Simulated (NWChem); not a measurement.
Molecule: C2H3FN2Si; SMILES C(=N\[SiH2]F)/C#N

```xyz
9

N     -0.0582    -3.5172     0.0000
C     -0.1727    -2.3607     0.0000
C     -0.3671    -0.9218     0.0000
N      0.6224    -0.1258     0.0000
Si     0.5291     1.6155     0.0000
F     -1.0092     2.1129     0.0000
H     -1.4218    -0.6134     0.0000
H      1.1941     2.0878    -1.2326
H      1.1941     2.0878     1.2326
```
Atoms are numbered in this order, from 1.

Results from NWChem. All runs use the structure optimised with B3LYP/6-31G* (spherical d). Total energies of different functionals are on different scales.

| level | energy (Ha) | highest occupied level (eV) | orbital gap (eV) | dipole (D) |
|---|---|---|---|---|
| PBE/def2-TZVP | -576.5499 | -7.10 | 3.31 | 2.85 |
| B3LYP/def2-TZVP | -577.0442 | -8.39 | 5.37 | 2.93 |
| Hartree-Fock/def2-TZVP | -574.9320 | -12.28 | 13.44 | 3.14 |
| TPSSh/def2-TZVP | -577.0397 | -7.81 | 4.55 | 2.89 |
| BLYP/def2-TZVP | -576.9678 | [?] | [?] | 2.86 |

**Question.** What belongs in the gaps?

**Answer.** 
- BLYP/def2-TZVP, highest occupied level (eV): -6.99
- BLYP/def2-TZVP, orbital gap (eV): 3.36
